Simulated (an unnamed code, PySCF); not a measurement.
Reaction 2 R1 → P1, each structure at its B3LYP-D3(BJ)/def2-SVP stationary point, reached from a drawn start (curvature not checked).
R1: Cl3In (SMILES [Cl][In]([Cl])[Cl]), charge 0, multiplicity 1.
P1, Cl6In2 (SMILES [Cl][In-]1([Cl])[Cl+][In-]([Cl])([Cl])[Cl+]1) (charge 0, multiplicity 1, Z-matrix in Å and degrees):
```
Cl
In 1 2.5506
Cl 2 2.3340 1 108.97
Cl 2 2.3341 3 126.42 1 132.83
Cl 2 2.5513 3 108.90 1 -94.44
In 5 2.5507 2 92.07 3 109.50
Cl 6 2.3340 5 108.98 2 -109.42
Cl 6 2.3341 7 126.42 1 -132.72
```

P less R. No zero-point or thermal terms; no spin–orbit coupling.

Frozen-core correlation throughout. In cc and def2 sets filled d and f shells under p-block atoms count as core.

The values were computed with the unnamed code (Gaussian basis) for Hartree–Fock, density functionals and correlated methods; PySCF for the D3/D4 terms. Each number belongs to the level named beside it. Elements past Kr take the def2 small-core potentials, without spin–orbit coupling.

Total energies in hartree:

```
structure  PBE/def2-TZVPP  B3LYP-D3(BJ)/def2-TZVPP  CCSD(T)/def2-SVP
---------  --------------  -----------------------  ----------------
R1           -1570.369879             -1571.048822      -1567.926690
P1           -3140.777950             -3142.144452      -3135.909084
```

Task: Work out the reaction energy at each level in kcal/mol (1 hartree = 627.50947 kcal/mol), and say how far PBE/def2-TZVPP lies from CCSD(T)/def2-SVP.

Result: 
- PBE/def2-TZVPP: (-3140.777950) − 2 × (-1570.369879) = -0.038192 hartree = -23.97 kcal/mol
- B3LYP-D3(BJ)/def2-TZVPP: (-3142.144452) − 2 × (-1571.048822) = -0.046808 hartree = -29.37 kcal/mol
- CCSD(T)/def2-SVP: (-3135.909084) − 2 × (-1567.926690) = -0.055704 hartree = -34.95 kcal/mol
PBE/def2-TZVPP less CCSD(T)/def2-SVP: 10.98 kcal/mol. CCSD(T)/def2-SVP is the level counted from, and no exact or measured value. No counterpoise correction is applied, and in a basis as small as def2-SVP basis-set superposition deepens the binding of the dimer, so the difference mixes the change of basis with the change of method.

The unnamed code is a quantum-chemistry and plane-wave program.
